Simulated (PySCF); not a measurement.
Screening by computed properties: pick the candidate that meets the target.

Species are written as SMILES; each is one conformer at its optimised geometry, gas phase, non-relativistic unless stated. Electronic properties by PySCF.

The conformers computed, where there is a choice (atom-mapped SMILES and torsion angles):
- `[CH3:1][CH2:2][C@@:3]1([C:4]#[N:5])[CH2:6][NH:7][Si@@H:8]1[PH2:9]`: C1–C2–C3–C4 59°, H–P9–Si8–N7 -100°, H–P9–Si8–N7 167°
- `[CH3:1][CH2:2][Si:3]1([O:4][C:5]([CH3:6])=[O:7])[CH2:8][S:9][CH2:10]1`: C1–C2–Si3–O4 -42°, C2–Si3–O4–C5 -54°, Si3–O4–C5–C6 175°
- `[F:1][C:2]([F:3])([F:4])[c:5]1[n:6][c:7]([Cl:8])[cH:9][nH:10]1`: F1–C2–C5–N6 180°
- `[CH2:1]=[C:2]([CH3:3])[C@@H:4]1[SiH2:5][C@H:6]1[O:7][CH3:8]`: C1–C2–C4–Si5 50°, Si5–C6–O7–C8 152°
- `[CH3:1][C:2](=[O:3])[c:4]1[p:5][c:6]([SiH3:7])[n:8][n:9]1[CH3:10]`: C1–C2–C4–P5 0°

The conformers of `O=C1C[C@@](F)(C(F)(F)F)CN1` aren't listed.

Question: Wanted: HOMO–LUMO gap between 6.6 eV and 7 eV (PBE0/pcSseg-1) and HOMO energy below -6.6 eV (PBE0/pcSseg-1), at GFN2-xTB geometries. Which candidate meets both?
A. `CC[C@@]1(C#N)CN[Si@@H]1P`
B. `CC[Si]1(OC(C)=O)CSC1`
C. `C1[C@](CNC1=O)(C(F)(F)F)F`
D. `FC(F)(F)c1nc(Cl)c[nH]1`

Answer: D. Computed values:
```csv
species,HOMO–LUMO gap,HOMO energy
CC[Si]1(OC(C)=O)CSC1,5.98 eV,-6.26 eV
CC[C@@]1(C#N)CN[Si@@H]1P,6.48 eV,-7.04 eV
FC(F)(F)c1nc(Cl)c[nH]1,6.68 eV,-7.33 eV
C1[C@](CNC1=O)(C(F)(F)F)F,8.22 eV,-7.78 eV
```

Question: Wanted: smallest rotational constant below 0.7 GHz (GFN2-xTB) and dipole moment below 0.5 D (PBE0/pcSseg-1), at GFN2-xTB geometries. Which candidate meets both?
A. `CC(=O)c1pc([SiH3])nn1C`
B. `CC[Si]1(OC(C)=O)CSC1`
C. `C=C(C)[C@@H]1[SiH2][C@H]1OC`
D. `CC[C@@]1(C#N)CN[Si@@H]1P`

Answer: A. Computed values:
```
                    species  smallest rotational constant  dipole moment
     CC(=O)c1pc([SiH3])nn1C                     0.491 GHz         0.25 D
       CC[Si]1(OC(C)=O)CSC1                     0.555 GHz         2.75 D
   CC[C@@]1(C#N)CN[Si@@H]1P                     0.819 GHz         4.28 D
C=C(C)[C@@H]1[SiH2][C@H]1OC                     0.949 GHz         0.79 D
```

Cost: 6 timed runs behind this (PBE0/pcSseg-1 NMR shielding; inputs of 12 to 22 atoms) took 26 s to 2.5 min of wall time each (median 1.8 min), on one thread of various Arm Neoverse and Intel Xeon processors (where recorded). Some hosts were shared with other jobs.
